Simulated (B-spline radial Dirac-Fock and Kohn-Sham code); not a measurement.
X-ray scattering factor of Np⁴²⁺

System: the Np⁴²⁺ ion, [Kr] 4d10 4f5.

Input of the calculation (task.json; shells as n, l, electrons):

```json
{"items": [{
  "Z": 93,
  "q": 42,
  "cfg": [[1, 0, 2], [2, 0, 2], [2, 1, 6], [3, 0, 2], [3, 1, 6], [3, 2, 10], [4, 0, 2], [4, 1, 6], [4, 2, 10], [4, 3, 5]],
  "A": 237,
  "rrms": 5.7436,
  "do": ["scatter"],
  "s": [0.0, 0.08, 0.1, 0.12, 0.15, 0.18, 0.22, 0.27, 0.33, 0.41, 0.49, 0.6, 0.74, 0.9, 1.09, 1.34, 1.63, 1.99, 2.42, 2.96, 3.61, 4.4, 5.37],
  "pz": [0, 0.1, 0.2, 0.3, 0.4, 0.5, 0.6, 0.8, 1.0, 1.2, 1.4, 1.6, 1.8, 2.0, 2.5, 3.0, 4.0, 5.0, 7.0, 10.0, 15.0, 20.0, 30.0, 40.0, 60.0, 100.0],
  "hv_scatter": [1000, 8047.8, 10000, 20000, 50000, 100000, 200000, 1000000]
}]}
```

Run with: `python xray_run.py task.json out`

Level of theory: relativistic Hartree-Fock (Dirac-Fock) wave functions, averaged over the configuration; a B-spline atomic structure program. f₀ is the Fourier transform of the spherical electron density, S the Waller-Hartree incoherent function, and s = sin θ/λ.

```
s (Å⁻¹)      f₀       S
      0  51.000   0.000
   0.08  50.856   0.109
    0.1  50.775   0.169
   0.12  50.676   0.243
   0.15  50.496   0.379
   0.18  50.276   0.543
   0.22  49.925   0.805
   0.27  49.393   1.198
   0.33  48.628   1.759
   0.41  47.408   2.643
   0.49  45.988   3.654
    0.6  43.767   5.202
   0.74  40.622   7.329
    0.9  36.819   9.825
   1.09  32.349  12.708
   1.34  27.055  16.206
   1.63  22.209  19.818
   1.99  18.143  23.748
   2.42  15.237  27.736
   2.96  12.844  31.700
   3.61  10.375  35.208
    4.4   7.851  38.290
   5.37   5.912  41.061
```

f₀ starts at the number of electrons, 51, and has fallen to half at s ≈ 1.43 Å⁻¹. The sum of ⟨r²⟩ over the electrons is 3.063 bohr².
